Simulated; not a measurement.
Ideal-gas functions of H4O2Sn (`[OH][SnH2][OH]`) at 298.15 K and 1 bar, from a frequency run at PBE0-D4/def2-TZVP.

Molar mass 154.74 g/mol, point group C2 (symmetry number 2), electronic degeneracy 1, moments of inertia 46.429, 90.807, 126.408 u Å². Harmonic wavenumbers (cm⁻¹, unscaled): 164, 175, 262, 432, 516, 613, 626, 651, 676, 849, 860, 1972, 1983, 3894, 3895.

Use S(trans) = R[1.5 ln M + 2.5 ln T − 1.1517]; rotational temperatures θ = 24.2544 K / I; S(rot) = R[ln(√π/σ · √(T³/θAθBθC)) + 1.5]; for each mode x = 1.438777 ν̃/T, S = R[x/(eˣ − 1) − ln(1 − e⁻ˣ)] and H = RT x/(eˣ − 1); 1 cm⁻¹ = 0.0119627 kJ/mol; R = 8.31446 J/(mol·K).

**Question.** By hand: the entropy, in J/(mol·K).

**Answer.** Translation 171.7. Rotation: θ = 0.5224, 0.2671, 0.1919 K, giving 97.6. Vibration, mode by mode: 10.47, 9.96, 6.90, 3.57, 2.59, 1.79, 1.70, 1.55, 1.41, 0.72, 0.68, 0.01, 0.01, 0.00, 0.00, in all 41.3. Electronic 0.0. Sum 310.6 J/(mol·K).

**Question.** By hand: H − E and G − E in kJ/mol, counted from the electronic energy.

**Answer.** Zero-point energy ½ × 17568 × 0.0119627 = 105.1; thermal vibration 7.5; translation, rotation and pV give 4 RT = 9.9. H − E = 122.5 kJ/mol, and G − E = 122.5 − 298.15 × 310.6/1000 = 29.9 kJ/mol.

Vibration gives 13 % of the entropy. The sum counts one conformer and one mirror image; others add a mixing term.

Wall-clock times of runs on this molecule (7 atoms): PBE0-D4/def2-TZVP vibrational analysis, 40 s; PBE0-D4/def2-TZVP relaxation, 43 s. They ran on 4 threads of Arm Neoverse V2. The hosts were shared, and the program was a development build.
